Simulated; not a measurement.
One change: `C[SiH](S)O[SiH3]` becomes `C[SiH](S)C=O`.

PBE0-D4/def2-TZVP geometries, multiplicity 1. Each molecule was computed in one conformer, which needn't be the lowest.

```tsv
property	`C[SiH](S)O[SiH3]`
LUMO energy (PBE0/def2-TZVPP) / eV	0.11
HOMO–LUMO gap (ωB97M-V/def2-TZVPP) / eV	11.55
HOMO energy (PBE0/def2-TZVPP) / eV	-7.59
LUMO energy (B3LYP/def2-TZVPP) / eV	-0.12
HOMO–LUMO gap (PBE0/def2-TZVPP) / eV	7.70
LUMO energy (PBE/def2-TZVPP) / eV	-0.74
```

What does the change do to each property? (Estimate.)

The calculation gave: 
| property | `C[SiH](S)C=O` | shift |
| --- | --- | --- |
| LUMO energy (PBE0/def2-TZVPP) / eV | -1.68 | -1.79 |
| HOMO–LUMO gap (ωB97M-V/def2-TZVPP) / eV | 9.73 | -1.82 |
| HOMO energy (PBE0/def2-TZVPP) / eV | -6.91 | 0.68 |
| LUMO energy (B3LYP/def2-TZVPP) / eV | -1.92 | -1.80 |
| HOMO–LUMO gap (PBE0/def2-TZVPP) / eV | 5.23 | -2.47 |
| LUMO energy (PBE/def2-TZVPP) / eV | -2.79 | -2.05 |

With PBE0 the HOMO rises by 0.68 eV and the LUMO falls by 1.79 eV, so the gap narrows by about 2.47 eV. PBE moves the HOMO by 0.87 eV and ωB97M-V by 0.64 eV.

B3LYP here is the variant with VWN-RPA as its local correlation; programs differ in this.

Positive LUMOs are unbound, so they and the gaps depend on the basis.

Wall-clock times of runs on species here (11 to 13 atoms): PBE0-D4/def2-TZVPP single point (2 runs), 3.6 to 6.5 s each; wB97M-V/def2-TZVPP single point (2 runs), 14 to 23 s each; PBE0-D4/def2-TZVP relaxation (2 runs), 64 s to 6.5 min each. They ran on 4 threads of Arm Neoverse V1. The hosts were shared, and the program was a development build.
